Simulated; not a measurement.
Relative energies of C2H2F4O isomers

2 of its isomers, all singlets with charge 0: A = `FCOC(F)(F)F`; B = 1,1′-oxybis[1,1-difluoromethane] `FC(F)OC(F)F`.

Shapes, held fixed at every level: PBE0-D4/def2-TZVP. Flexible molecules stand in one conformer, not always the lowest. Programs: an electronic-structure code.

A:

```xyz
9

F     0.1157   -1.9099    0.6629
C    -0.1318   -1.1203   -0.4149
O    -0.7704    0.0573   -0.0154
C     0.0223    1.0905    0.3443
F     0.7787    1.5136   -0.6760
F    -0.7581    2.0821    0.7271
F     0.8505    0.7819    1.3399
H     0.8159   -0.9072   -0.9152
H    -0.8342   -1.6343   -1.0701
```

B:

```xyz
9

F     0.6219   -1.6190    1.5568
C     0.4090   -1.0314    0.3811
F     1.4845   -1.2516   -0.3929
O     0.2564    0.3085    0.6259
C    -0.4338    1.0257   -0.3163
F    -0.9230    2.1024    0.2959
F     0.3911    1.4427   -1.2907
H    -0.4681   -1.4748   -0.1056
H    -1.2496    0.4510   -0.7712
```

Electronic energies in kJ/mol, without zero-point or thermal terms.

| level | kind | B − A |
| --- | --- | --- |
| r2SCAN-D4/def2-TZVPP | meta-GGA | +11.9 |
| B3LYP-D4/def2-TZVPP | global hybrid | +8.5 |
| r2SCAN0-D4/def2-TZVPP | global hybrid | +13.2 |
| wB97X-V/def2-TZVPP | range-separated hybrid | +11.7 |
| B2PLYP/def2-TZVPP | double hybrid | +8.9 |
| MP2/def2-TZVPP | perturbation theory | +10.3 |
| CCSD(T)/def2-SVP | coupled cluster or CI | +19.9 |
| CCSD(T)/CBS estimate | coupled cluster or CI | +11.2 |

The highest level, CCSD(T)/CBS estimate, puts A lowest of these. All levels agree on that. The B − A difference spans +8.5 to +19.9 kJ/mol over the levels. The CBS estimate extrapolates MP2 from def2-TZVPP and def2-QZVPP and adds CCSD(T) − MP2 in the triple-zeta set, cores frozen.

Run times: 16 of the runs behind this (inputs of 9 atoms) took 4 s to 5.4 min of wall time each (median 6 s), on 4 threads of Arm Neoverse V1. For example: B3LYP-D4/def2-TZVPP single point (2 runs), 4 to 4.1 s each; r2SCAN0-D4/def2-TZVPP single point (2 runs), 4.4 to 4.7 s each; CCSD(T)/def2-SVP single point (2 runs), 11 s each; CCSD(T)/def2-TZVPP single point (2 runs), 5 to 5.4 min each. Each time covers all that its run computed. The hosts were shared, and the program was a development build.
